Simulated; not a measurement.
N+, 6 electrons, occupied as [He] 2s2 2p2.

Calculated with a radial shooting solver on a logarithmic mesh with Libxc functionals: scalar-relativistic Kohn-Sham, exchange-only LDA, spin-polarised, spherical densities, finite nucleus; open shells are filled with parallel spins first; Fermi nuclear charge, rms radius 2.5582 fm.

Energy parts (hartree):
part                  energy
total              -53.22607
kinetic             53.28437
electron-nucleus  -123.27325
Hartree             22.19649
exchange            -5.43368

Orbitals (lengths in bohr, moments of r in powers of bohr; <r^-3> diverges for s and p1/2):
orbital  occ.  eigenvalue (hartree)  <r^-3>     <r>   <1/r>    <r^2>
1s up       1             -14.57090       -  0.2317   6.589  0.07267
1s down     1             -14.50928       -  0.2307   6.609  0.07196
2s up       1              -1.19121       -   1.243   1.170    1.851
2s down     1              -1.02463       -   1.289   1.127    2.000
2p up       2              -0.77240   3.975   1.257   1.058    2.000
2p down     0              -0.60626   3.571   1.354   1.000    2.353
3s up       0              -0.19216       -   4.339  0.3170    21.76
3s down     0              -0.16552       -   4.789  0.2844    26.54
3p up       0              -0.12615  0.3262   5.371  0.2539    33.81
3p down     0              -0.10845  0.2492   6.151  0.2208    44.17

The highest occupied level is 2p up at -21.018 eV. For comparison, the ionisation energy in NIST's Atomic Spectra Database is 29.601 eV (semi-empirical). In exact Kohn-Sham theory the highest level is minus the ionisation energy, but local and semilocal functionals leave it too shallow, through self-interaction and a potential that decays too fast; potentials with the right tail come closer. The density falls to 0.001 e/bohr^3 at r = 3.02 bohr. The spin density at the nucleus is -0.0808 e/bohr^3 (1s -0.5717, 2s 0.4910).

The run behind this took 0.06 s on one thread of Arm Neoverse V2. The host was shared with other jobs.
